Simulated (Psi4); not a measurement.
A dimer, H4Si ··· F2 (SMILES [SiH4] and FF); the first 5 atoms form monomer A.

```
7

Si     0.0000     0.0000     0.0000
H     -0.3474    -0.9366    -1.0925
H     -0.7367     1.2704    -0.1862
H      1.4561     0.2661    -0.0224
H     -0.3720    -0.6000     1.3012
F     -3.1038    -0.8337     0.5641
F     -3.2052    -0.2492    -0.7001
```

### Question
What interaction energy does SAPT0/jun-cc-pVDZ, frozen core (Psi4) give, and which attractive term is the largest?

### Answer
Total 0.86 kcal/mol: electrostatics -0.76, exchange 2.61, induction -0.15, dispersion -0.84. The most attractive term is dispersion.
